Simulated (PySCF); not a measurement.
## Fl¹⁰⁰⁺ (flerovium, charge +100): Hartree-Fock from Schrödinger to Dirac-Coulomb-Breit

Occupied: 1s1/2, 2s1/2, 2p1/2, 2p3/2, 3s1/2, 3p1/2. Hartree-Fock calculated with PySCF 2.14 in an uncontracted even-tempered set (15 s from 23 bohr⁻², ratio 2.7; 14 p from 27 bohr⁻², ratio 2.7), Gaussian nucleus throughout. NR is non-relativistic, sf-X2C the spin-free one-electron X2C Hamiltonian, X2C adds the bare one-electron spin-orbit term, X2C-SNSO screens it by Boettger's factors, DC is four-component Dirac-Coulomb, and the Gaunt and Breit terms are added at first order (total energies over the DC spinors, levels after relaxing the spinors in that mean field). QED terms are absent. Levels marked empty are virtual spinors of this ion; the basis has s and p functions only, so 3d, which can lie below the n = 4 levels, is absent.

| Hamiltonian | E (hartree) |
| --- | --- |
| X2C | -33944.1734 |
| X2C-SNSO | -33923.4085 |
| DC | -33967.1260 |
| DC+Gaunt | -33894.4435 |
| DC+Breit | -33900.2383 |

```json
{"level (eV)": "1s1/2", "X2C": "-212830.6", "X2C-SNSO": "-212847.8", "DC": "-213322.7", "DC+Gaunt": "-212196.8", "DC+Breit": "-212263.6"}
{"level (eV)": "2s1/2", "X2C": "-52367.3", "X2C-SNSO": "-52372.7", "DC": "-52470.2", "DC+Gaunt": "-52313.6", "DC+Breit": "-52329.2"}
{"level (eV)": "2p1/2", "X2C": "-51709.9", "X2C-SNSO": "-51426.6", "DC": "-51555.0", "DC+Gaunt": "-51299.2", "DC+Breit": "-51316.7"}
{"level (eV)": "2p3/2", "X2C": "-39172.4", "X2C-SNSO": "-39215.9", "DC": "-39262.0", "DC+Gaunt": "-39139.2", "DC+Breit": "-39157.4"}
{"level (eV)": "3s1/2", "X2C": "-20694.2", "X2C-SNSO": "-20695.9", "DC": "-20719.7", "DC+Gaunt": "-20679.3", "DC+Breit": "-20684.3"}
{"level (eV)": "3p1/2", "X2C": "-20439.3", "X2C-SNSO": "-20365.7", "DC": "-20400.6", "DC+Gaunt": "-20335.1", "DC+Breit": "-20341.3"}
{"level (eV)": "3p3/2 (empty)", "X2C": "-16782.4", "X2C-SNSO": "-16795.1", "DC": "-16806.1", "DC+Gaunt": "-16774.6", "DC+Breit": "-16781.0"}
{"level (eV)": "4s1/2 (empty)", "X2C": "-10636.8", "X2C-SNSO": "-10637.4", "DC": "-10646.1", "DC+Gaunt": "-10631.0", "DC+Breit": "-10633.3"}
```

**Question.** How large are the two-electron picture-change error of X2C and the Breit correction in the total energy?

**Answer.** X2C-1e lies 22.9526 hartree above Dirac-Coulomb; Gaunt adds 72.6825 and the full Breit term 66.8877 hartree.

| interval (eV) | X2C | X2C-SNSO | DC | DC+Gaunt | DC+Breit |
| --- | --- | --- | --- | --- | --- |
| 2p3/2 − 2p1/2 | 12540 | 12210 | 12290 | 12160 | 12160 |

Weight of the small component: 1s1/2 0.216, 2s1/2 0.0542, 2p1/2 0.0549, 2p3/2 0.0412, 3s1/2 0.0211, 3p1/2 0.0211, 3p3/2 0.0172, 4s1/2 0.0104.

The whole ladder took 60 s of wall time on 1 thread of Neoverse-V2 (shared host), launched as `OMP_NUM_THREADS=1 python relrun3.py TASK.json OUT` (a driver that calls PySCF for each Hamiltonian).

Dirac-Coulomb iterations, started from the X2C spinors:

```
with_ssss True, with_gaunt False, with_breit False
light speed = 137.03599967994
init E= -33406.8615018681
cycle= 1 E= -33967.093204106  delta_E= -560  |g|= 16.9  |ddm|= 0.443
cycle= 2 E= -33967.1259732148  delta_E= -0.0328  |g|= 0.252  |ddm|= 0.0252
cycle= 3 E= -33967.1259955282  delta_E= -2.23e-05  |g|= 0.00496  |ddm|= 0.001
cycle= 4 E= -33967.1259955394  delta_E= -1.12e-08  |g|= 4.68e-05  |ddm|= 1.81e-05
```
